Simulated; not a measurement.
The numbers below are computed, except where a source is named.
All-electron atom: P1.5+ in [Ne] 3s2 3p(up 0.75, down 0.75) (fractional occupations, a model configuration).

Code: a radial shooting solver on a logarithmic mesh with Libxc functionals. Model: non-relativistic Kohn-Sham, PBE, spin-polarised, spherical densities, point nucleus.

Energy parts (eV):
total: -9262.298
kinetic: 9250.336
electron-nucleus: -21837.700
Hartree: 3937.002
exchange-correlation: -611.937

Orbitals (lengths in bohr, moments of r in powers of bohr; <r^-3> diverges for s and p1/2; r(90%) holds 90 % of the orbital's charge):
[
 {"orbital": "1s", "occ.": "2", "eigenvalue (eV)": "-2095.039", "r(90%)": "0.186", "<r^-3>": "-", "<r^2>": "0.01454"},
 {"orbital": "2s", "occ.": "2", "eigenvalue (eV)": "-189.8830", "r(90%)": "0.819", "<r^-3>": "-", "<r^2>": "0.3239"},
 {"orbital": "2p", "occ.": "6", "eigenvalue (eV)": "-141.3688", "r(90%)": "0.811", "<r^-3>": "62.86", "<r^2>": "0.2953"},
 {"orbital": "3s", "occ.": "2", "eigenvalue (eV)": "-28.3914", "r(90%)": "2.67", "<r^-3>": "-", "<r^2>": "3.668"},
 {"orbital": "3p", "occ.": "1.5", "eigenvalue (eV)": "-19.1108", "r(90%)": "3.14", "<r^-3>": "4.982", "<r^2>": "4.898"}
]

The highest occupied level is 3p at -19.111 eV. The density falls to 0.001 e/bohr^3 at r = 3.65 bohr. The electron density at the nucleus is 2193 e/bohr^3. Virial ratio -V/T = 2.00129.

Cost: the calculation behind this needed 0.14 s (wall time) on one thread (processor not recorded).
